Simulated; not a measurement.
Reactions of `[GeH3][SiH2][SiH2][SiH2][GeH2][GeH3]`.

Isolated molecules relaxed with PBE0-D4/def2-TZVP; ΔE leaves out vibrations. CCSD(T)/CBS adds triple-zeta CCSD(T) − MP2 to the extrapolated MP2 energy (def2 sets, frozen cores). This one scheme is used for every species. DFT in def2-TZVPP. For Ga, Ge outer-core shells are correlated without core-valence functions, which leaves a few kJ/mol of doubt a bond. Scalar relativity is left out up to krypton. Each species was taken in one conformer, which may not be the lowest.

```csv
reaction,CCSD(T)/CBS(def2) (kJ/mol)
`[GeH3][SiH2][SiH2][SiH2][GeH2][GeH3]` + `[SH][GeH3]` → `[GeH3][S][GeH3]` + `[GeH3][SiH2][SiH2][SiH2][GeH3]`,-10
`[GeH3][SiH2][SiH2][SiH2][GeH2][GeH3]` + `C[SiH3]` → `[CH3][GeH2][GeH3]` + `[SiH3][SiH2][SiH2][SiH2][GeH3]`,37
`[GeH3][SiH2][SiH2][SiH2][GeH2][GeH3]` + `[GeH3][GeH3]` → `[GeH3][GeH2][GeH2][GeH3]` + `[SiH3][SiH2][SiH2][GeH3]`,-9
`[GeH3][SiH2][SiH2][SiH2][GeH2][GeH3]` + `C[SiH2][GaH2]` → `[SiH3][SiH2][SiH2][GeH3]` + `C[SiH]([GaH2])[GeH2][GeH3]`,0
`[GeH3][SiH2][SiH2][SiH2][GeH2][GeH3]` + `NC#CO` → `NC#C[O][GeH3]` + `[GeH3][SiH2][SiH2][SiH2][GeH3]`,11
`[GeH3][SiH2][SiH2][SiH2][GeH2][GeH3]` + `CNC` → `C[N](C)[GeH3]` + `[GeH3][SiH2][SiH2][SiH2][GeH3]`,42
`[GeH3][SiH2][SiH2][SiH2][GeH2][GeH3]` + H–F → `[F][GeH2][GeH3]` + `[SiH3][SiH2][SiH2][GeH3]`,?
`[GeH3][SiH2][SiH2][SiH2][GeH2][GeH3]` + `C=N` → `C=[N][GeH3]` + `[GeH3][SiH2][SiH2][SiH2][GeH3]`,?
`[GeH3][SiH2][SiH2][SiH2][GeH2][GeH3]` + `CC=N` → `C/C=[N]\[GeH3]` + `[GeH3][SiH2][SiH2][SiH2][GeH3]`,?
```

Task: Fill in the missing values. (Estimate.)

Result: the program gave: `[GeH3][SiH2][SiH2][SiH2][GeH2][GeH3]` + H–F → `[F][GeH2][GeH3]` + `[SiH3][SiH2][SiH2][GeH3]`: -6.5 kJ/mol; `[GeH3][SiH2][SiH2][SiH2][GeH2][GeH3]` + `C=N` → `C=[N][GeH3]` + `[GeH3][SiH2][SiH2][SiH2][GeH3]`: +44.8 kJ/mol; `[GeH3][SiH2][SiH2][SiH2][GeH2][GeH3]` + `CC=N` → `C/C=[N]\[GeH3]` + `[GeH3][SiH2][SiH2][SiH2][GeH3]`: +50.2 kJ/mol.

Largest T1 diagnostic: 0.013, for `[SiH3][SiH2][SiH2][SiH2][GeH3]`.

Wall times of runs on species here (2 to 20 atoms): PBE0-D4/def2-TZVPP single point (22 runs), 0.15 to 12 s each on 2 to 8 threads, plus one NVIDIA H100 GPU for 5 of the runs; PBE0-D4/def2-TZVP vibrational analysis (17 runs), 1.2 s to 3.4 min each on 2 to 8 threads, plus one NVIDIA H100 GPU for 2 of the runs. They ran on various AMD EPYC, Arm Neoverse and Intel Xeon processors (where recorded). Some hosts and some GPUs were shared, and the program was a development build.
